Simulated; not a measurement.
A set of 12 reactions (isomerisation), with CCSD(T)/CBS values in kJ/mol:

```tsv
reaction	ΔE
`COC(C)F` → `CCOCF`	13.4
`FC1[CH2][SnH2][CH2]1` → `C=C[CH2][SnH2][F]`	-104.9
`O=C1CBC1` → `BC1=CCO1`	122.8
`C[CH](C)[Sn][F]` → `C=C[CH2][SnH2][F]`	108.0
`C=C(N)C#N` → `NC1=C=CN1`	345.4
`ClC1(Br)C[SiH2]1` → `Cl[Si]1(Br)CC1`	-309.4
`F[SiH2][CH2][SnH2][F]` → `[CH3][Sn]([F])([F])[SiH3]`	39.0
`C[SiH](C)Br` → `CC[SiH2]Br`	61.4
`CC(O)(O)S` → `CS(C)(=O)=O`	38.6
`C=CCOC=C` → `C=CC1(C)CO1`	7.1
`CBSCC` → `CB(C)CS`	38.9
`CB1CN1` → `B1CCN1`	-47.4
```

Computed with an electronic-structure code on PBE0-D4/def2-TZVP structures; ΔE is electronic, products minus reactants. CCSD(T)/CBS adds triple-zeta CCSD(T) − MP2 to the extrapolated MP2 energy (def2 sets, frozen cores). DFT in def2-TZVPP. B3LYP here is the variant with VWN-RPA as its local correlation; programs differ in this. def2 core potentials past Kr. For Br, Sn outer-core shells are correlated without core-valence functions, which leaves a few kJ/mol of doubt a bond. Scalar relativity is left out up to krypton. Each species was taken in one conformer, which may not be the lowest. Close contacts that the SMILES don't draw, and that count in the energies: S···B 2.35 Å in `CB(C)CS`.

Q: Give the mean, mean absolute and largest difference (level minus CCSD(T)/CBS, kJ/mol) for: PBE-D4, r2SCAN-D4, PBE0-D4, B3LYP-D4, ωB97M-V, B2PLYP, PBE0, B3LYP, HF/def2-TZVPP, MP2/def2-TZVPP, CCSD/def2-TZVPP, MP2/def2-QZVPP, HF/CBS(def2), CCSD/CBS(def2). (Estimate.)

A: Computed: 
| level | mean | mean absolute | largest |
| --- | --- | --- | --- |
| PBE-D4 | -1.9 | 9.5 | -24.5 |
| r2SCAN-D4 | -2.4 | 6.9 | -23.8 |
| PBE0-D4 | -1.3 | 7.5 | -26.2 |
| B3LYP-D4 | 1.5 | 5.8 | -14.4 |
| ωB97M-V | 1.4 | 5.3 | -15.4 |
| B2PLYP | 1.5 | 4.4 | 11.8 |
| PBE0 | -1.4 | 7.2 | -26.3 |
| B3LYP | 1.2 | 7.0 | -16.9 |
| HF/def2-TZVPP | 1.2 | 15.6 | -31.3 |
| MP2/def2-TZVPP | 2.0 | 5.7 | -11.9 |
| CCSD/def2-TZVPP | 3.4 | 5.3 | 24.2 |
| MP2/def2-QZVPP | 0.2 | 6.1 | -18.8 |
| HF/CBS(def2) | -0.1 | 15.0 | -35.4 |
| CCSD/CBS(def2) | 0.9 | 2.4 | -5.4 |

The largest T1 diagnostic in the set is 0.015, for `CS(C)(=O)=O` (customary mark 0.02).

CCSD(T)/CBS is a level of theory with its own doubt, and the functionals carry their triple-zeta basis error, so these figures describe this set and don't rank the functionals.

Wall times of runs on species here (9 to 14 atoms): PBE-D4/def2-TZVPP single point (23 runs), 1.8 to 19 s each on 2 to 4 threads; r2SCAN-D4/def2-TZVPP single point (23 runs), 3.3 to 26 s each on 2 to 4 threads; MP2/def2-QZVPP single point (23 runs), 3.4 s to 2.6 min each on 2 to 4 threads, plus one NVIDIA H100 GPU for 2 of the runs; CCSD(T)/def2-TZVPP single point (23 runs), 3.8 s to 7.9 min each on 2 to 4 threads, plus one NVIDIA H100 GPU for 2 of the runs. They ran on various AMD EPYC, Arm Neoverse and Intel Xeon processors (where recorded). Some hosts and some GPUs were shared with other jobs. The program was a development build.
